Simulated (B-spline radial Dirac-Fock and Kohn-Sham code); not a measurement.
**Elastic and transport cross sections of neptunium for positrons**

Model: relativistic (Dirac) partial waves in the static field of the Dirac-Fock atom, without polarisation or absorption potentials. Program: a B-spline atomic structure program. Below a few hundred eV the neglected polarisation potential matters, most of all at small angles. σ_tr1 and σ_tr2 weight the cross section with 1 − P₁ and 1 − P₂ of cos θ; "backward" is the share scattered beyond 90°.

| energy (eV) | σ (a₀²) | σ_tr1 (a₀²) | σ_tr2 (a₀²) | σ/σ_tr1 | backward (%) |
| --- | --- | --- | --- | --- | --- |
| 161 | 29.7 | 4.50 | 7.78 | 6.60 | 4.2 |
| 165 | 29.4 | 4.42 | 7.65 | 6.65 | 4.2 |
| 199 | 27.4 | 3.86 | 6.73 | 7.09 | 3.9 |
| 779 | 15.7 | 1.31 | 2.42 | 12.0 | 2.0 |
| 1610 | 11.3 | 0.679 | 1.31 | 16.6 | 1.3 |
| 7070 | 5.31 | 0.148 | 0.306 | 35.9 | 0.52 |
| 11100 | 4.12 | 0.0877 | 0.187 | 47.0 | 0.36 |
| 12900 | ? | ? | ? | ? | ? |
| 18400 | 3.06 | 0.0469 | 0.104 | 65.3 | 0.23 |
| 21500 | 2.79 | 0.0384 | 0.0857 | 72.7 | 0.20 |
| 22000 | 2.75 | 0.0373 | 0.0833 | 73.9 | 0.19 |
| 77300 | 1.29 | 0.00645 | 0.0157 | 199 | 0.049 |
| 90100 | 1.18 | 0.00514 | 0.0126 | 229 | 0.041 |
| 98000 | 1.12 | 0.00454 | 0.0112 | 247 | 0.036 |
| 135000 | 0.937 | 0.00281 | 0.00706 | 334 | 0.024 |
| 142000 | 0.912 | 0.00260 | 0.00657 | 351 | 0.022 |

Q: Fill in the row for 12.9 keV.

A: σ = 3.78 a₀², σ_tr1 = 0.0732 a₀², σ_tr2 = 0.158 a₀², σ/σ_tr1 = 51.6, backward 0.31 %. The ratio σ/σ_tr1 is roughly the number of elastic collisions that randomise the direction.

Values without a named source are computed, but for edge energies of neutral atoms, which are taken from tables.
